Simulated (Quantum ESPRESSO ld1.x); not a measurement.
Values are calculated unless marked as measured or tabulated.
All-electron atom: Cd3+ in [Kr] 4d8 4f1 (not the ground configuration). Level of theory: scalar-relativistic Kohn-Sham, LDA (Slater exchange, Perdew-Zunger correlation), spin-polarised, spherical densities, point nucleus; open shells are filled with parallel spins first (ld1.x of Quantum ESPRESSO 7.5).

Radial electron density D(r) = 4 pi r^2 rho(r):

r (bohr),D(r) (e/bohr),spin D(r)
0.003416,10.63,-0.000113
0.00463,16.72,-0.000177
0.006225,24.98,-0.000262
0.008369,35.42,-0.000370
0.01125,46.89,-0.000487
0.01513,56.74,-0.000592
0.02034,61.49,-0.000645
0.02735,59.33,-0.000505
0.03677,54.01,0.000596
0.04943,54.81,0.00617
0.06699,67.05,0.0290
0.09007,77.96,0.0962
0.1211,70.58,0.243
0.1628,54.74,0.451
0.2189,56.65,0.550
0.2943,62.79,0.327
0.3957,43.38,0.00821
0.532,20.70,0.356
0.7152,18.96,1.47
0.9693,18.36,2.11
1.303,9.850,1.56
1.752,3.134,0.735
2.356,0.7578,0.355
3.167,0.3209,0.287
4.258,0.2093,0.208
5.725,0.07683,0.0768
7.697,0.01017,0.0102
10.35,0.0003421,0.000342

D(r) has 4 maxima, at r = 0.0213, 0.0945, 0.280, 0.826 bohr, and minima at 0.0421, 0.182, 0.624 bohr, inside which lie 2.01, 11.12, 29.09 electrons.

Run time: the run behind this took 1.9 s on one thread (processor not recorded).
